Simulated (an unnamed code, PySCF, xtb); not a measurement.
Energy difference R1 + R2 → P1, each structure at its B3LYP-D3(BJ)/def2-SVP stationary point, reached from a drawn start (curvature not checked).
R1: C16H10O4S (SMILES O=C=C1C=Cc2c1cccc2S(=O)(=O)Oc1ccccc1), charge 0, multiplicity 1.
P1: C16H12O5S (SMILES O=C(O)C1C=Cc2c1cccc2S(=O)(=O)Oc1ccccc1), charge 0, multiplicity 1.
R2, H2O (SMILES O) (charge 0, multiplicity 1):
```xyz
3

O      0.0000     0.0000     0.4007
H      0.0000     0.7570    -0.2004
H      0.0000    -0.7570    -0.2004
```

```
level                     reaction energy (eV)
------------------------  --------------------
GFN1-xTB                                -1.535
GFN2-xTB                                -1.437
HF/cc-pV(D+d)Z                          -1.723
HF/cc-pV(T+d)Z                          -1.508
PBE/def2-TZVPP                          -1.102
PBE-D3(BJ)/def2-TZVPP                   -1.191
PBE-D4/def2-TZVPP                       -1.196
r2SCAN/def2-TZVPP                       -1.223
r2SCAN-D3(BJ)/def2-TZVPP                -1.257
r2SCAN-D4/def2-TZVPP                    -1.256
B3LYP/def2-TZVPP                        -1.088
B3LYP-D3(BJ)/def2-TZVPP                 -1.226
B3LYP-D4/def2-TZVPP                     -1.231
PBE0/def2-TZVPP                         -1.325
PBE0-D3(BJ)/def2-TZVPP                  -1.405
PBE0-D4/def2-TZVPP                      -1.409
wB97X-V/def2-TZVPP                      -1.586
wB97M-V/def2-TZVPP                      -1.480
MP2/cc-pV(D+d)Z                         -1.523
MP2/cc-pV(T+d)Z                         -1.285
SCS-MP2/cc-pV(D+d)Z                     -1.546
SCS-MP2/cc-pV(T+d)Z                     -1.305
```

P less R. No zero-point or thermal terms. One arrangement of each flexible species, with no search for the lowest.

Frozen-core correlation throughout.

Run with the unnamed code (Gaussian basis) for Hartree–Fock, density functionals and correlated methods; PySCF for the D3/D4 terms; xtb for the GFN methods. Each number belongs to the level named beside it.

The unnamed code is a quantum-chemistry and plane-wave program.
